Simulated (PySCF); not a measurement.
## LuF3(MeCN)3: one run

LuF3(MeCN)3 (singlet in the valence; each metal's 4f electrons, 14 of them, lie in its core potential, out of spins and levels). PySCF 2.14.0, RKS B3LYP, Lu lcecp-1-SVP with ECP60, F def2-SVP, N def2-SVP, C def2-SVP, H def2-SVP; non-relativistic Hamiltonian with scalar-relativistic core potentials where named; density fitting; no spin-orbit coupling. Purpose: all atoms moved at random, sigma 0.15 A.

```python
mol = gto.M(atom='''
Lu    -0.07375     0.08189     0.16537
F      1.89655     0.05445     1.03243
F     -1.08222     1.86626     0.89716
F     -0.90974    -1.45991     0.90101
N      1.04285     1.66977    -1.60009
C      1.49159     2.82130    -1.57335
C      2.21544     3.68641    -1.96681
H      2.37397     3.82911    -3.11858
H      1.69322     4.69535    -1.69789
H      3.27657     3.65271    -1.57636
N     -1.98717     0.21004    -1.54812
C     -2.96643     0.10882    -1.76743
C     -4.77619    -0.19808    -1.95293
H     -4.74226    -0.01269    -3.12250
H     -4.87443    -0.91207    -1.64387
H     -4.80571     0.77595    -1.46551
N      1.06465    -1.68966    -1.49633
C      1.35516    -2.62853    -1.88565
C      2.23393    -3.82048    -1.74252
H      2.23985    -4.14918    -3.06019
H      3.39526    -3.93432    -1.50828
H      1.93884    -4.64714    -1.76293''',
    basis={'Lu': 'lcecp-1-SVP', 'F': 'def2-SVP', 'N': 'def2-SVP', 'C': 'def2-SVP', 'H': 'def2-SVP'},
    ecp={'Lu': 'lcecp-1-SVP'},
    charge=0, spin=0)
mf = dft.RKS(mol, xc='B3LYP')
mf.grids.atom_grid = (50, 194)  # f atoms: unpruned, at least (60, 302)
mf = mf.density_fit()  # fitting sets: Lu AutoAux, F def2-universal-JKFIT, N def2-universal-JKFIT, C def2-universal-JKFIT, H def2-universal-JKFIT
mf.conv_tol = 1e-08; mf.max_cycle = 55
mf.kernel(dm0)  # dm0: converged density of the relaxed state
mf.nuc_grad_method().kernel()
```

Run from Python with OMP_NUM_THREADS=4; the lines above give its settings. Where DIIS fails, smearing, a level shift and second-order steps follow.
It took 27 s on 4 threads of Arm Neoverse V2 (shared host), from an already converged density.

(1) Where do the frontier levels lie, over both spins?

(2) What are the Mulliken charges and spins?

(3) What forces act on the atoms (eV/Å)?

(4) How does its energy compare with the relaxed singlet of charge +0 in vacuum?

An lcecp potential fixes the number of 4f electrons, so in runs with it no electron can move into or out of that shell.

Answers

(1) HOMO -6.95 eV, LUMO -1.55 eV. The 4f levels lie in the core potential and are missing.

(2) 
```
atom  charge (e)  spin (e)
 Lu1       0.890     0.000
  F2      -0.471     0.000
  F3      -0.481     0.000
  F4      -0.384     0.000
  N5      -0.154     0.000
  C6       0.071     0.000
  C7      -0.079     0.000
  H8       0.109     0.000
  H9       0.089     0.000
 H10       0.116     0.000
 N11      -0.016     0.000
 C12      -0.221     0.000
 C13       0.279     0.000
 H14       0.104     0.000
 H15      -0.101     0.000
 H16       0.118     0.000
 N17       0.038     0.000
 C18      -0.108     0.000
 C19       0.109     0.000
 H20       0.029     0.000
 H21       0.125     0.000
 H22      -0.061     0.000
```

(3) 
```
Lu    2.17   3.66   0.25
F    -1.74   0.03  -0.77
F     0.94  -1.74  -0.62
F    -1.16  -1.87   0.82
N     1.38   6.15   1.31
C   -11.87 -21.24   3.35
C    10.41  16.15  -6.06
H    -0.52  -0.70   1.54
H     1.32  -0.72  -0.15
H    -0.80   0.26   0.09
N    29.73   3.10   6.68
C   -32.78  -4.85  -6.93
C    10.16  28.69 -14.15
H    -0.90  -0.85   2.43
H    -4.21 -25.95  11.54
H    -1.91  -0.31   0.52
N    -6.31  16.50   5.49
C     7.56 -16.76  -3.01
C     6.50  10.99  -6.74
H     0.89   1.28   2.60
H    -2.44   1.62  -0.02
H    -6.44 -13.44   1.85
```
Forces carry noise of the integration grid, about 0.01 to 0.03 eV/Å.

(4) It lies 14.990 eV higher.
